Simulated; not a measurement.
Input: A basis named .json is the Basis Set Exchange file of that set.

Input:
```yaml
crystal:
  periodic: [false, false, false]
  atoms:
    - {symbol: C, position_ang: [-1.11056998, 0.02553653, -0.04779558]}
    - {symbol: Si, position_ang: [0.64940984, -0.11713465, 0.02966460]}
    - {symbol: H, position_ang: [-1.69010245, 0.94834355, -0.08800704]}
    - {symbol: H, position_ang: [-1.74251990, -0.86510146, -0.05979506]}
    - {symbol: H, position_ang: [1.00430453, 1.40342380, 0.01927110]}
basis:
  gaussian:
    orbitals: aug-cc-pV_Q+d_Z.json
hamiltonian:
  xc: hf
total_charge: -1
```

Question: Which total energy does the run end on?

Answer: -328.50975 Eh (HF/aug-cc-pV(Q+d)Z). The basis has 307 functions.
